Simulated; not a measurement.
Values are calculated unless marked as measured or tabulated.
1s eigenvalue (eV) across the periodic table, ions of charge +3 in their NIST ground configurations, period by period with the f blocks last; some elements are not shown. Level of theory: scalar-relativistic Kohn-Sham, r2SCAN, spin-unpolarised, spherical densities, finite nucleus; meta-GGA in the generalised Kohn-Sham scheme; Fermi nuclear charge, rms radius of each element as measured or else 0.836 A^(1/3) + 0.57 fm (a radial shooting solver on a logarithmic mesh with Libxc functionals).

B -234.41  C -335.79  N -455.49  O -592.50  F -748.03  Ne -922.14
Mg -1326.5  Al -1556.8  Si -1834.9  P -2136.3  S -2462.6  Cl -2812.4  Ar -3185.9
K -3583.0  Ca -4004.0  Sc -4448.8  Ti -4922.5  V -5420.5  Cr -5942.9  Mn -6489.9  Fe -7061.5  Co -7657.8  Ni -8279.1  Cu -8925.4  Zn -9596.9  Ga -10294  Ge -11027  As -11787  Se -12576  Br -13392  Kr -14236
Rb -15107  Sr -16007  Zr -17894  Nb -18882  Mo -19899  Tc -20944  Ru -22019  Rh -23123  Pd -24256  Ag -25419  Cd -26612  In -27836  Sn -29097  Sb -30390  Te -31716  I -33075  Xe -34466
Cs -35889  Ba -37346  Lu -63339  Hf -65382  Ta -67466  W -69592  Re -71761  Os -73974  Ir -76231  Pt -78532  Au -80880  Hg -83274  Tl -85716  Pb -88211  Bi -90756  Po -93353  At -96003  Rn -98701
Fr -101460  Ra -104270  Lr -153930  Rf -157840  Db -161820  Sg -165900  Bh -170070  Hs -174330
La -38837  Ce -40357  Pr -41910  Nd -43498  Pm -45120  Sm -46776  Eu -48468  Gd -50196  Tb -51961  Dy -53762  Ho -55601  Er -57477  Tm -59392  Yb -61346
Ac -107140  Th -110050  Pa -113040  U -116070  Np -119180  Pu -122340  Am -125570  Cm -128870  Bk -132230  Cf -135660  Es -139170  Fm -142740  Md -146400  No -150130

Cost: 102 timed runs behind this took 0.08 to 7.2 s of wall time each (median 0.16 s), on one thread (processor not recorded).
